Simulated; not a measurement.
The numbers below are computed, except where a source is named.
Species: Bh3+. Configuration: [Rn] 5f14 6d4.

Code: a radial shooting solver on a logarithmic mesh with Libxc functionals. Model: Dirac Kohn-Sham, BLYP, spin-unpolarised, spherical densities, finite nucleus; open shells are shared between the two j in proportion to 2j + 1; Fermi nuclear charge, rms radius 5.97 fm (estimated from 0.836 A^(1/3) + 0.57 fm).

Energy parts (eV):
| part | energy |
|---|---|
| total | -1137226.42 |
| kinetic | 1547351.55 |
| electron-nucleus | -3076170.05 |
| Hartree | 409047.45 |
| exchange-correlation | -17455.37 |

Orbitals (lengths in bohr, moments of r in powers of bohr):
| orbital | occ. | eigenvalue (eV) | <r^4> | <r^2> |
|---|---|---|---|---|
| 1s1/2 | 2 | -169287.9 | 8.337e-08 | 0.0001652 |
| 2s1/2 | 2 | -33664.66 | 0.00001033 | 0.002366 |
| 2p1/2 | 2 | -32725.88 | 5.526e-06 | 0.001554 |
| 2p3/2 | 4 | -24333.62 | 0.00001445 | 0.002704 |
| 3s1/2 | 2 | -8915.806 | 0.0003693 | 0.01551 |
| 3p1/2 | 2 | -8464.076 | 0.0003014 | 0.01364 |
| 3p3/2 | 4 | -6456.532 | 0.0006032 | 0.01961 |
| 3d3/2 | 4 | -5747.539 | 0.0003668 | 0.01443 |
| 3d5/2 | 6 | -5385.149 | 0.0004400 | 0.01597 |
| 4s1/2 | 2 | -2493.159 | 0.007022 | 0.07006 |
| 4p1/2 | 2 | -2276.030 | 0.006841 | 0.06835 |
| 4p3/2 | 4 | -1714.878 | 0.01250 | 0.09295 |
| 4d3/2 | 4 | -1375.053 | 0.01208 | 0.08906 |
| 4d5/2 | 6 | -1280.175 | 0.01404 | 0.09624 |
| 4f5/2 | 6 | -832.9058 | 0.01204 | 0.08407 |
| 4f7/2 | 8 | -805.5564 | 0.01291 | 0.08728 |
| 5s1/2 | 2 | -632.2186 | 0.1066 | 0.2768 |
| 5p1/2 | 2 | -538.0425 | 0.1189 | 0.2900 |
| 5p3/2 | 4 | -383.6391 | 0.2190 | 0.3934 |
| 5d3/2 | 4 | -246.1870 | 0.3088 | 0.4567 |
| 5d5/2 | 6 | -223.8237 | 0.3650 | 0.4960 |
| 5f5/2 | 6 | -66.3946 | 1.128 | 0.7930 |
| 5f7/2 | 8 | -62.2987 | 1.267 | 0.8370 |
| 6s1/2 | 2 | -125.1901 | 2.181 | 1.240 |
| 6p1/2 | 2 | -94.0342 | 3.124 | 1.465 |
| 6p3/2 | 4 | -66.0630 | 6.839 | 2.158 |
| 6d3/2 | 1.6 | -32.0312 | 24.58 | 3.923 |
| 6d5/2 | 2.4 | -29.9083 | 30.49 | 4.375 |

The highest occupied level is 6d5/2 at -29.908 eV. The electron density at the nucleus is 2.245e+07 e/bohr^3.

The calculation behind this needed 0.37 s on one thread (processor not recorded).
